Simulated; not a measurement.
Species: At5+. Configuration: [Hg] (the NIST ground configuration).

Method: Dirac Kohn-Sham, LB94 model potential, spin-unpolarised, spherical densities, finite nucleus; Fermi nuclear charge, rms radius 5.5391 fm; computed with a radial shooting solver on a logarithmic mesh with Libxc functionals.

Energy parts (Ry):
kinetic: 54174.6692
electron-nucleus: -116389.8646
Hartree: 17215.8770
(The LB94 potential has no energy functional, so no total or exchange-correlation energy is given.)

Orbitals (lengths in bohr, moments of r in powers of bohr; r(max) is where P^2 peaks; r(90%) holds 90 % of the orbital's charge):
orbital,occ.,eigenvalue (Ry),r(max),r(90%),small-component weight
1s1/2,2,-7058.526,0.009295,0.0281,1.06e-01
2s1/2,2,-1283.767,0.05450,0.0999,2.47e-02
2p1/2,2,-1236.398,0.03956,0.0870,2.48e-02
2p3/2,4,-1043.890,0.04766,0.0993,2.16e-02
3s1/2,2,-317.2838,0.1535,0.243,8.35e-03
3p1/2,2,-295.4299,0.1426,0.235,8.32e-03
3p3/2,4,-252.0812,0.1588,0.258,7.38e-03
3d3/2,4,-215.9583,0.1229,0.232,7.27e-03
3d5/2,6,-206.8267,0.1273,0.239,7.03e-03
4s1/2,2,-78.30197,0.3441,0.521,2.91e-03
4p1/2,2,-68.68096,0.3408,0.527,2.82e-03
4p3/2,4,-57.92865,0.3736,0.576,2.45e-03
4d3/2,4,-42.16663,0.3636,0.594,2.26e-03
4d5/2,6,-40.15479,0.3734,0.609,2.16e-03
4f5/2,6,-19.62586,0.3251,0.649,1.83e-03
4f7/2,8,-19.14172,0.3297,0.657,1.79e-03
5s1/2,2,-18.41777,0.7329,1.12,8.57e-04
5p1/2,2,-14.94674,0.7626,1.19,7.69e-04
5p3/2,4,-12.68535,0.8392,1.31,6.40e-04
5d3/2,4,-7.72025,0.9469,1.60,4.57e-04
5d5/2,6,-7.41939,0.9752,1.65,4.30e-04
6s1/2,2,-5.74219,1.629,2.47,2.00e-04

The highest occupied level is 6s1/2 at -78.126 eV. Summed over all electrons, <r^2> = 34.07 bohr^2, which gives a Langevin (diamagnetic) susceptibility term of -27 x 10^-6 cm^3/mol. The density falls to 0.001 e/bohr^3 at r = 3.09 bohr. For comparison, the ionisation energy in NIST's Atomic Spectra Database is 72 eV (theoretical). In exact Kohn-Sham theory the highest level is minus the ionisation energy, but local and semilocal functionals leave it too shallow, through self-interaction and a potential that decays too fast; potentials with the right tail come closer. The electron density at the nucleus is 3.506e+06 e/bohr^3.

Cost: the calculation behind this took 0.27 s of wall time on one thread (processor not recorded).
